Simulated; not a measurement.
Values are calculated unless marked as measured or tabulated.
All-electron atom: Bh LXXVIII in [Ar] 3d10 4s2.

Code: a radial shooting solver on a logarithmic mesh with Libxc functionals. Model: scalar-relativistic Kohn-Sham, PBEsol, spin-polarised, spherical densities, finite nucleus; Fermi nuclear charge, rms radius 5.97 fm (estimated from 0.836 A^(1/3) + 0.57 fm).

Energy parts (eV):
| part | energy |
|---|---|
| total | -967384.27 |
| kinetic | 1273586.19 |
| electron-nucleus | -2359135.98 |
| Hartree | 128878.07 |
| exchange-correlation | -10712.56 |

Orbitals (lengths in bohr, moments of r in powers of bohr; <r^-3> diverges for s and p1/2; r(max) is where P^2 peaks):
1s: occ. 2; eigenvalue (eV) -175406.3; <1/r> 166.8; r(max) 0.005942
2s: occ. 2; eigenvalue (eV) -39299.21; <1/r> 39.49; r(max) 0.03744
2p: occ. 6; eigenvalue (eV) -31700.64; <r^-3> 93760; <1/r> 29.54; r(max) 0.03383
3s: occ. 2; eigenvalue (eV) -14147.83; <1/r> 14.50; r(max) 0.1067
3p: occ. 6; eigenvalue (eV) -12067.62; <r^-3> 25390; <1/r> 11.80; r(max) 0.1131
3d: occ. 10; eigenvalue (eV) -10746.71; <r^-3> 2405; <1/r> 10.71; r(max) 0.09281
4s: occ. 2; eigenvalue (eV) -7032.485; <1/r> 7.073; r(max) 0.2244
4p: occ. 0; eigenvalue (eV) -6250.467; <r^-3> 9485; <1/r> 6.071; r(max) 0.2417
5s: occ. 0; eigenvalue (eV) -4196.419; <1/r> 4.175; r(max) 0.3920

The highest occupied level is 4s at -7032.5 eV. The density falls to 0.001 e/bohr^3 at r = 0.58 bohr. For comparison, the ionisation energy in NIST's Atomic Spectra Database is 7040 eV (theoretical). In exact Kohn-Sham theory the highest level is minus the ionisation energy, but local and semilocal functionals leave it too shallow, through self-interaction and a potential that decays too fast; potentials with the right tail come closer. Summed over all electrons, <r^2> = 0.4105 bohr^2, which gives a Langevin (diamagnetic) susceptibility term of -0.325 x 10^-6 cm^3/mol.

Beside tabulated values, note that scalar-relativistic runs lack spin-orbit coupling.

Timing: the run behind this took 0.23 s (wall time) on one thread (processor not recorded).
